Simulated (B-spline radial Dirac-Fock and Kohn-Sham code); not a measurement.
# Diagram lines of Fm⁴⁹⁺

System: fermium as Fm⁴⁹⁺ in the configuration [Kr] 4d10 4f5.

Model: Dirac-Fock energy differences between relaxed states, corrected for Breit and QED terms. Program: a B-spline atomic structure program. A line energy is the difference of two single-hole energies; the list is a selection of electric-dipole transitions between resolved j subshells. Correlation and solid-state effects are left out.

```csv
line,energy (eV),wavelength (Å)
K-N3,140835.5,0.088035
K-N2,140411.5,0.088301
K-M3,136577.1,0.090780
K-M2,135188.3,0.091712
K-L3,121066.7,0.10241
K-L2,115289.5,0.10754
L1-N3,26487.1,0.46809
L1-N2,26063.1,0.47571
L2-N4,25851.5,0.47960
L2-N1,24925.3,0.49742
L1-M3,22228.7,0.55777
L2-M4,21932.5,0.56530
L1-M2,20839.9,0.59494
L3-N5,20153.6,0.61520
L3-N4,20074.3,0.61763
L2-M1,19474.3,0.63666
L3-N1,19148.1,0.64750
L3-M5,16419.8,0.75509
L3-M4,16155.3,0.76745
L3-M1,13697.1,0.90519
```

Values without a named source are computed, but for edge energies of neutral atoms, which are taken from tables.
